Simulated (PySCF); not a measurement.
Choosing a molecule for a target property.

Species are written as SMILES; each is one conformer at its optimised geometry, gas phase, non-relativistic unless stated; the electronic structure was computed with PySCF and density fitting.

Dipoles, sizes and rotational constants follow the conformer. The torsions of the flexible species, by atom-mapped SMILES:
- `[CH2:1]=[CH:2][CH2:3][Si@@H:4]([F:5])[SiH2:6][PH2:7]`: C1–C2–C3–Si4 -95°, C2–C3–Si4–F5 -66°, C3–Si4–Si6–P7 52°, H–P7–Si6–Si4 68°, H–P7–Si6–Si4 161°
- `[CH:1]#[C:2][CH2:3][C:4]([F:5])([F:6])[F:7]`: C2–C3–C4–F5 180°
- `[F:1][Si@@H:2]([SiH2:3][PH2:4])[CH:5]1[CH2:6][CH2:7]1`: F1–Si2–Si3–P4 0°, F1–Si2–C5–C6 171°, H–P4–Si3–Si2 44°, H–P4–Si3–Si2 -49°
- `[F:1][CH2:2]/[CH:3]=[C:4]1\[CH2:5][O:6][CH2:7][O:8]1`: F1–C2–C3–C4 -40°

Question: Wanted: electronic spatial extent ⟨r²⟩ about the centre of nuclear charge below 1300 bohr² (B3LYP/def2-SVPD) and dipole moment above 1.6 D (B3LYP/def2-SVPD), at GFN2-xTB geometries. Which candidate meets both?
A. `FC/C=C1\COCO1`
B. `C=CC[Si@@H](F)[SiH2]P`
C. `F[Si@@H]([SiH2]P)C1CC1`
D. `C#CCC(F)(F)F`

Answer: D. Computed values:
| species | electronic spatial extent ⟨r²⟩ about the centre of nuclear charge | dipole moment |
| --- | --- | --- |
| C#CCC(F)(F)F | 701 bohr² | 2.17 D |
| FC/C=C1\COCO1 | 1026 bohr² | 0.81 D |
| C=CC[Si@@H](F)[SiH2]P | 1606 bohr² | 1.29 D |
| F[Si@@H]([SiH2]P)C1CC1 | 1896 bohr² | 1.93 D |

Timing: 4 timed runs behind this (TDDFT B3LYP/def2-SVPD; inputs of 10 to 17 atoms) needed 9.1 to 74 s of wall time each, on one thread of Arm Neoverse V2 or Intel Xeon Platinum 8488C (where recorded). Some hosts were shared, so the times are rough.
